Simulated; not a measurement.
One start relaxed at several levels (unnamed code in def2-TZVP with def2 ECPs; PBE unrestricted, r2SCAN unrestricted, B3LYP (VWN5) unrestricted, PBE0 unrestricted): SnCl4, multiplicity 1.

```xyz
5

Cl    -1.8117    -0.8537    -1.1978
Sn     0.0199    -0.0085     0.0356
Cl    -0.3060     2.2821     0.3332
Cl     1.9621    -0.3557    -1.2064
Cl     0.1356    -1.0643     2.0354
```
Charge 0, spin multiplicity 1.

Bonds are judged by distance (1.2 times the sum of covalent radii, 1.32 for bridging hydrogen, 1.5 where pieces are held stiffly; atoms across a flat four-ring of two O, N, S or halogen bridges, and doubly bridged s-block atoms, are not joined).

| level | first stationary point | lowering from it (kcal/mol) | final structure | point group | Cl–Sn bonds (Å) | lowest mode (cm⁻¹) | rough cost (core-s, shared machine) |
|---|---|---|---|---|---|---|---|
| PBE | minimum | 0.0 | same bonds, tetrahedral | Td | 2.316 | 89 | 200 |
| r2SCAN | minimum | 0.0 | same bonds, tetrahedral | Td | 2.295 | 92 | 400 |
| B3LYP (VWN5) | minimum | 0.0 | same bonds, tetrahedral | Td | 2.314 | 93 | 600 |
| PBE0 | minimum | 0.0 | same bonds, tetrahedral | Td | 2.289 | 94 | 600 |

No other multiplicity that converged ends lower. At the end point <S²> = 0.00. Spin–orbit coupling is left out, which matters for heavy atoms.
